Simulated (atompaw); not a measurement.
**LDA (PW92) PAW (atompaw) dataset for K (Z = 19), scalar-relativistic all-electron reference.**

atompaw 4.2.0.5 was run on this input:

```
K 19
LDA-PW scalarrelativistic loggrid 1500 logderivrange -5 5 251
4 4 0 0 0 0
4 0 1
4 1 0
0 0 0
c
c
v
v
c
v
v
2
2.40 1.80 2.35 1.95
n
n
y
0.45
n
bloechl sinc
3 0 vpsmatchnc
PWSCFOUT
UPFDX 0.0125d0 UPFXMIN -7.d0 UPFZMESH 19.d0
END
```

Command:

```bash
atompaw < K.input > K.log
```

Resulting log (summary file):

```
Completed calculations for K (AE)

 Exchange-correlation type: LDA, Perdew-Wang correlation

 Radial integration grid is logarithmic
 r0 =   4.2633078E-04 h =   8.1002849E-03   n =      1500 rmax =   8.0000000E+01

 Scalar relativistic calculation

 AEatom converged in  32 iterations
   nz     =  19.00
   delta  =       4.218328818209E-17

 All Electron Orbital energies:
  n  l      occupancy      energy
  1  0      2.0000000E+00 -2.5809277E+02
  2  0      2.0000000E+00 -2.5890133E+01
  3  0      2.0000000E+00 -2.5858139E+00
  4  0      1.0000000E+00 -1.7843868E-01
  2  1      6.0000000E+00 -2.0581234E+01
  3  1      6.0000000E+00 -1.3846345E+00
  4  1      0.0000000E+00 -6.1618160E-02

 Total energy
   Total                    :    -1201.11737189017117

 ---
 Completed calculations for K (SC)

 Exchange-correlation type: LDA, Perdew-Wang correlation

 Radial integration grid is logarithmic
 r0 =   4.2633078E-04 h =   8.1002849E-03   n =      1500 rmax =   8.0000000E+01

 Scalar relativistic calculation

 SCatom converged in   1 iterations
   nz     =  19.00
   delta  =       4.360673560660E-17

 Valence Electron Orbital energies:
  n  l      occupancy      energy
   3  0      2.0000000E+00 -2.5858139E+00
   4  0      1.0000000E+00 -1.7843868E-01
   3  1      6.0000000E+00 -1.3846345E+00
   4  1      0.0000000E+00 -6.1618160E-02

 Total energy
   Total                    :    -1201.11737189113774
   Valence                  :     -109.79170935781718

 PAW parameters:
       lmax =            2
         rc =    2.4170131337610767
        irc =         1068
   rc_shape =    1.8055451307188428
    rc_vloc =    2.3589753291243070
    rc_core =    1.9579221404963851
   Vloc: VPS match (norm-conservation) with l= 3;e=   0.0000E+00
   Projector type: Bloechl + Gram-Schmidt ortho.
   Sinc^2 compensation charge shape zeroed at   1.8055E+00

 Number of basis functions     5
 No.   n  nodes  l      Energy         Cp coeff         Occ
  1    3    2    0   -0.2585814E+01 -0.4972476E+01  0.2000000E+01
  2    4    3    0   -0.1784387E+00 -0.6902292E+01  0.1000000E+01
  3    3    1    1   -0.1384634E+01 -0.1075936E+01  0.6000000E+01
  4    4    2    1   -0.6161816E-01 -0.1375601E+01  0.0000000E+00
  5  999    0    2    0.4500000E+00  0.2151449E+01  0.0000000E+00

 Eigenvalues of overlap operator (in the basis of projectors):
    1        2.28364675E-01
    2        9.21673976E-01
    3        9.47686776E-01
    4        5.64219785E+00
    5        2.57094532E+01

 Orbital leakage outside PAW augmentation regions
   orb  is_core?  %out_of_sphere
   1 0    T          -0.00
   2 0    T           0.00
   3 0    F           2.61
   4 0    F          94.52
   2 1    T           0.00
   3 1    F           7.19
   4 1    F          98.25

 Summary of PAW energies
   Total valence energy     :   -109.79170904083618
   Smooth energy            :     14.98850943963417
   One center               :   -124.78021848047035
   Smooth kinetic           :     28.76825728952619
   Vloc energy              :     -8.86930554214017
   Smooth exch-corr         :    -13.37378856020340
   One-center xc            :    -50.19135993489110
```

The run took about 2.8 s on one core of a shared server CPU.
